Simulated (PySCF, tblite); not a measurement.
Isomers of C5H13NSi, one GFN2-xTB conformer each. Single-point energies are computed at PBE0/pcSseg-1 (PySCF, gas phase, no added dispersion term), electronic only.

Question: Rank them by PBE0/pcSseg-1 energy, lowest first (kcal/mol).
A. `[CH3:1][NH:2][Si@H:3]1[CH2:4][C@H:5]([CH3:6])[CH2:7]1` with C1–N2–Si3–C4 93°, N2–Si3–C4–C5 121°, Si3–C4–C5–C6 104°, C4–C5–C7–Si3 14°, N2–Si3–C7–C5 -134°
B. `[CH3:1][CH2:2][C@@H:3]1[CH2:4][CH2:5][SiH2:6][NH:7]1` with C1–C2–C3–C4 -171°, C2–C3–C4–C5 -162°, C3–C4–C5–Si6 36°, C4–C5–Si6–N7 -19°, C5–Si6–N7–C3 -4°
C. `[CH3:1][SiH2:2][N:3]1[CH2:4][CH2:5][CH2:6][CH2:7]1` with C1–Si2–N3–C4 167°, Si2–N3–C4–C5 -168°, N3–C4–C5–C6 -39°, C4–C5–C6–C7 36°, C5–C6–C7–N3 -21°
D. `[NH2:1][SiH:2]1[CH2:3][CH2:4][CH2:5][CH2:6][CH2:7]1` with H–N1–Si2–C3 -168° and 55°, N1–Si2–C3–C4 76°, Si2–C3–C4–C5 54°, C3–C4–C5–C6 -71°, C4–C5–C6–C7 71°

Answer: D (0.0), B (14.7), C (18.9), A (27.8).

As drawn, the highest has a four-membered ring, which the lowest lacks. GFN2-xTB itself gives, in the same order: 8.3, 1.1, 0.0, 25.0. GFN2-xTB puts C[SiH2]N1CCCC1 lowest instead; measured from each level's own lowest isomer, the values differ by up to 18.9 kcal/mol (C[SiH2]N1CCCC1: 0.0 against 18.9).

Q: Which frontier levels, dipoles and rotational constants go with these structures?

A: 
```tsv
SMILES	HOMO (eV, PBE0/pcSseg-1)	LUMO (eV)	dipole (D)	A, B, C (MHz)
N[SiH]1CCCCC1	-7.14	1.15	0.91	2936, 1930, 1488
CC[C@@H]1CC[SiH2]N1	-6.47	0.87	0.85	4320, 1373, 1119
C[SiH2]N1CCCC1	-5.97	1.20	1.13	4618, 1341, 1120
CN[Si@H]1C[C@H](C)C1	-6.51	0.99	1.32	6038, 1096, 1041
```

Q: What happens when harmonic zero-point energies from GFN2-xTB frequencies are added?

A: 
```
              SMILES  ZPE (kcal/mol)  electronic (kcal/mol)  with ZPE (kcal/mol)
       N[SiH]1CCCCC1           109.0                    0.0                  0.0
 CC[C@@H]1CC[SiH2]N1           107.2                   14.7                 12.9
      C[SiH2]N1CCCC1           106.6                   18.9                 16.6
CN[Si@H]1C[C@H](C)C1           107.6                   27.8                 26.5
```

The zero-point energies span 2.4 kcal/mol. The order is unchanged.

Wall-clock times with 20 atoms in the input: PBE0/pcSseg-1 NMR shielding in PySCF (4 runs), 27 s to 1.7 min each. They ran on one thread of various Arm Neoverse and Intel Xeon processors. Each time covers all that its run computed. The hosts were shared with other jobs.
